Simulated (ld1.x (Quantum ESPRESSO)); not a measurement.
thallium (Tl): PAW pseudisation with LDA (PZ), fully relativistic reference atom.

ld1.x (Quantum ESPRESSO) 7.5 was run on this input:

```
&input
   title='Tl', zed=81., rel=2, dft='PZ', iswitch=3,
   config='[Xe] 4f14 5d10 6s1.75 6p1.25 6d-2', rel_dist='average',
   nld=5, rlderiv=3.30, eminld=-3.0, emaxld=5.0, deld=0.02
 /
 &inputp
   pseudotype=3, lpaw=.true., tm=.true., lloc=-1, rcloc=1.45,
   nlcc=.true.,
   which_augfun='BESSEL', rmatch_augfun=1.65,
   file_pseudopw='Tl.UPF', file_wfcaegen='ae.wfc', file_wfcncgen='nc.wfc', file_beta='beta', file_chi='chi', file_wfcusgen='us.wfc'
 /
6
6S  1  0   1.75   0.00  1.45  1.65  0.0
6S  1  0   0.00  -0.35  1.45  1.65  0.0
6P  2  1   1.25   0.00  2.30  2.80  0.0
6P  2  1   0.00   2.10  2.30  2.80  0.0
6D  3  2  -2.00  -0.05  2.80  3.05  0.0
6D  3  2  -2.00   1.15  2.80  3.05  0.0
 &test
   configts(1)='6s1.75 6p1.25'
 /
```

Command:

```bash
ld1.x < Tl.in > Tl.out
```

Output (shortened: banner, matrices, multipoles, cross overlaps and the repeated all-electron block are left out):

```
[... start of the log left out ...]

       r > 2.10 : true rho core
       r < 2.10 : rho core = a sin(br)/r    a=   2.56  b=   1.27

      Integrated core pseudo-charge :   5.63

     Fully relativistic calculation: |psi|^2

     Wfc 6S LC norm =  0.99991444 SC norm =  0.00008460 missing  0.00000096
     Speed at rcutus      1.024 a.u.,  v/c =  0.007475,  (v/c)^2 =  0.00005588

     Wfc 6P LC norm =  0.99995540 SC norm =  0.00004446 missing  0.00000015
     Speed at rcutus      0.460 a.u.,  v/c =  0.003359,  (v/c)^2 =  0.00001128

     Wfc 6P LC norm =  0.99996863 SC norm =  0.00002856 missing  0.00000281
     Speed at rcutus      0.450 a.u.,  v/c =  0.003284,  (v/c)^2 =  0.00001078
      Wfc-us  6S rcutus= 1.658  Estimated cut-off energy=    43.03 Ry
      Wfc-us  6S rcutus= 1.658  Estimated cut-off energy=    43.40 Ry
      Wfc-us  6P rcutus= 2.803  Estimated cut-off energy=     9.67 Ry
      Wfc-us  6P rcutus= 2.803  Estimated cut-off energy=     9.41 Ry
      Wfc-us  6P rcutus= 2.803  Estimated cut-off energy=    17.74 Ry
      Wfc-us  6P rcutus= 2.803  Estimated cut-off energy=    15.64 Ry
      Wfc-us  6D rcutus= 3.021  Estimated cut-off energy=    10.93 Ry
      Wfc-us  6D rcutus= 3.021  Estimated cut-off energy=    23.90 Ry
      Wfc-us  6D rcutus= 3.021  Estimated cut-off energy=    12.23 Ry
      Wfc-us  6D rcutus= 3.021  Estimated cut-off energy=    12.11 Ry

     Required augmentation: BESSEL   radius:    1.650000
     Suggested rho cutoff for augmentation:  36.12 Ry

 %%%%%%%%%%%%%%%%%%%%%%%%%%%%%%%%%%%%%%%%%%%%%%%%%%%%%%%%%%%%%%%%%%%%%%%%%%%%%%
     Error in routine new_paw_hamiltonian (1):
     negative rho
 %%%%%%%%%%%%%%%%%%%%%%%%%%%%%%%%%%%%%%%%%%%%%%%%%%%%%%%%%%%%%%%%%%%%%%%%%%%%%%

     stopping ...
```

The run stopped because the spherical valence density built from the smooth waves and the augmentation charge turned negative at some radius.

The run took about 0.25 s on one core of a shared server CPU.
